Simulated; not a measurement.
Several starts with the same atoms were relaxed. C2HO (charge +1). Multiplicity 1 throughout.

The numbers are results of PBE/def2-TZVP, restricted, not measurements.

```tsv
	start	first stationary point	final structure	point group	ΔE (kcal/mol)
A	[C+]1=CO1	minimum	same bonds	Cs	21.3
B	[CH+]=C=O	first-order saddle (C∞v; mode on H; against the end: C–C 1.31 against 1.39 Å; sorted bond angles differing by up to 57°)	same bonds	Cs	0.0
C	[C+]#CO	minimum	same bonds	C1	53.5
```

A symmetric start tends to keep its symmetry and may stop on a saddle point; such points were followed down their imaginary modes. ΔE is the electronic energy of the final structure above the lowest one found. Bonds are judged by distance (1.2 times the sum of covalent radii, 1.32 for bridging hydrogen, 1.5 where pieces are held stiffly; atoms across a flat four-ring of two O, N, S or halogen bridges, and doubly bridged s-block atoms, are not joined). These are local relaxations, not a global search. Each isomer stands in the conformation that its start led to.
The multiplicity was held at 1 for all three; other spin states were not compared. HCCO+ (B) is known to have a triplet ground state, so ΔE compares singlets only.
B: Runs at its linear first point give bends that are not degenerate, as for one component of a Π or Δ state.
